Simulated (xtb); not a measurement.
xtb input (GFN2-xTB):

```bash
xtb mol.xyz --gfn 2 --sp --chrg 1 --uhf 0
```
mol.xyz:
```
3

Bi     0.01345539    -0.00795642     0.23304759
F      0.68809885     1.27220662    -1.07573752
F     -0.81218746    -1.19883070    -1.07347911
```

End of the output:

```
         :::::::::::::::::::::::::::::::::::::::::::::::::::::
         ::                     SUMMARY                     ::
         :::::::::::::::::::::::::::::::::::::::::::::::::::::
         :: total energy             -11.350576174807 Eh    ::
         :: gradient norm              0.009656534475 Eh/a0 ::
         :: HOMO-LUMO gap              2.556152957960 eV    ::
         ::.................................................::
         :: SCC energy               -11.354709463951 Eh    ::
         :: -> isotropic ES            0.249509161039 Eh    ::
         :: -> anisotropic ES          0.006416558092 Eh    ::
         :: -> anisotropic XC         -0.003856045286 Eh    ::
         :: -> dispersion             -0.001035911807 Eh    ::
         :: repulsion energy           0.004133289144 Eh    ::
         :: add. restraining           0.000000000000 Eh    ::
         :: total charge               1.000000000000 e     ::
         :::::::::::::::::::::::::::::::::::::::::::::::::::::

           -------------------------------------------------
          |                Property Printout                |
           -------------------------------------------------

    * Orbital Energies and Occupations

         #    Occupation            Energy/Eh            Energy/eV
      -------------------------------------------------------------
         1        2.0000           -1.5431404             -41.9910
         2        2.0000           -1.0363113             -28.1995
         3        2.0000           -1.0110880             -27.5131
         4        2.0000           -0.7709290             -20.9780
         5        2.0000           -0.7616475             -20.7255
         6        2.0000           -0.7573966             -20.6098
         7        2.0000           -0.7407224             -20.1561
         8        2.0000           -0.7396606             -20.1272
         9        2.0000           -0.7318284             -19.9141 (HOMO)
        10                         -0.6378915             -17.3579 (LUMO)
        11                         -0.4141164             -11.2687
        12                         -0.3891114             -10.5883
      -------------------------------------------------------------
                  HL-Gap            0.0939369 Eh            2.5562 eV
             Fermi-level           -0.6848599 Eh          -18.6360 eV

     #   Z          covCN         q      C6AA      α(0)
Note: The following floating-point exceptions are signalling: IEEE_UNDERFLOW_FLAG IEEE_DENORMAL
normal termination of xtb
     1  83 Bi       1.437     1.479   463.098    42.796
     2   9 F        0.719    -0.240    11.662     4.033
     3   9 F        0.719    -0.240    11.662     4.033

 Mol. C6AA /au·bohr⁶  :        776.375486
 Mol. C8AA /au·bohr⁸  :      77645.362562
 Mol. α(0) /au        :         50.861468

Wiberg/Mayer (AO) data.
largest (>0.10) Wiberg bond orders for each atom

 ---------------------------------------------------------------------------
     #   Z sym  total        # sym  WBO       # sym  WBO       # sym  WBO
 ---------------------------------------------------------------------------
     1  83 Bi   2.250 --     2 F    1.125     3 F    1.125
     2   9 F    1.218 --     1 Bi   1.125
     3   9 F    1.218 --     1 Bi   1.125
 ---------------------------------------------------------------------------

Topologies differ in total number of bonds
Writing topology from bond orders to xtbtopo.mol

molecular dipole:
                 x           y           z       tot (Debye)
 q only:        0.094      -0.055       1.625
   full:        0.121      -0.071       2.091       5.327
molecular quadrupole (traceless):
                xx          xy          yy          xz          yz          zz
 q only:        1.184      -2.375      -1.286      -0.144       0.090       0.102
  q+dip:        1.777      -3.412      -1.771      -0.220       0.137      -0.006
   full:        2.472      -4.007      -1.694      -0.326       0.201      -0.777

           -------------------------------------------------
          | TOTAL ENERGY              -11.350576174807 Eh   |
          | GRADIENT NORM               0.009656534475 Eh/α |
          | HOMO-LUMO GAP               2.556152957960 eV   |
           -------------------------------------------------

------------------------------------------------------------------------
------------------------------------------------------------------------
 total:
 SCF:
```
